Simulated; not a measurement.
Input:

Input:
```yaml
crystal:
  periodic: [false, false, false]
  atoms:
    - {symbol: Ge, position_ang: [-0.00000000, -0.00000000, -0.00000000]}
    - {symbol: H, position_ang: [0.01334437, -0.02292427, 1.72509255]}
    - {symbol: H, position_ang: [-0.01334437, 0.02292427, -1.72509255]}
    - {symbol: H, position_ang: [1.59004196, 0.02108846, -0.01201945]}
    - {symbol: H, position_ang: [-0.81314366, 1.36639026, 0.02444761]}
    - {symbol: H, position_ang: [-0.77689830, -1.38747872, -0.01242816]}
basis:
  gaussian:
    orbitals: def2-TZVP
hamiltonian:
  xc: {name: PBE}
total_charge: -1
relax: {f_tol: 0.003, max_steps: 100}
```

Question: Which total energy does the run end on?

Answer: -2079.60528 Eh (PBE/def2-TZVP). The basis has 78 functions.
